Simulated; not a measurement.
`BC(C)=O` + `BC` → `BBC` + `CC=O` at 298.15 K and 1 bar (formal exchange of groups at a B–C bond).

Isolated molecules relaxed with PBE0-D4/def2-TZVP; ΔE leaves out vibrations. CCSD(T)/CBS adds triple-zeta CCSD(T) − MP2 to the extrapolated MP2 energy (def2 sets, frozen cores). This one scheme is used for every species. Close contacts that the SMILES don't draw, and that count in the energies: O···B 1.75 Å in `BC(C)=O`.

```
  species  CCSD(T)/CBS energy (Eh)  H − E (kJ/mol)  S (J/(mol·K))
`BC(C)=O`               -179.04037           192.4          292.1
     `BC`                -65.83255           158.6          247.5
    `BBC`                -91.20122           193.6          291.4
   `CC=O`               -153.66816           158.5          262.1
```

H − E and S are ideal-gas, rigid-rotor, harmonic terms from PBE0-D4/def2-TZVP, for one conformer and one mirror image of each species. 1 Eh = 2625.50 kJ/mol, R = 8.31446 J/(mol·K).

By hand: ΔE, ΔH, ΔS and ΔG.

ΔE = (-91.20122) + (-153.66816) − (-179.04037) − (-65.83255) = 0.00354 Eh = 9.3 kJ/mol. Δ(H − E) = 193.6 + 158.5 − 192.4 − 158.6 = 1.1, so ΔH = 10.4 kJ/mol. ΔS = 291.4 + 262.1 − 292.1 − 247.5 = 13.9 J/(mol·K). ΔG = 10.4 − 298.15 × (13.9)/1000 = 6.3 kJ/mol.

By hand: the equilibrium constant, and the temperature at which ΔG would vanish if ΔH and ΔS stayed fixed.

log₁₀ K = −ΔG/(RT ln 10) = -1.1. ΔG = 0 at ΔH/ΔS = 748 K, though so small a ΔS makes that figure unsure.

TΔS isn't small against ΔH here. A doubt of 5 kJ/mol in ΔE shifts log₁₀ K by 0.9 here. Other conformers and mirror images would add mixing entropy, several J/(mol·K) or more a flexible species. These are equilibria of isolated gas molecules and say nothing of rates. Largest T1 diagnostic: 0.017 (customary marks: 0.02 for closed shells, 0.045 for open ones).

Wall times of runs on species here (7 to 9 atoms): PBE0-D4/def2-TZVP relaxation (4 runs), 12 to 23 s each; PBE0-D4/def2-TZVP vibrational analysis (4 runs), 21 to 78 s each. They ran on 2 to 4 threads of Arm Neoverse V1 or Arm Neoverse V2 (where recorded). Some hosts were shared, so the times are rough. The program was a development build.
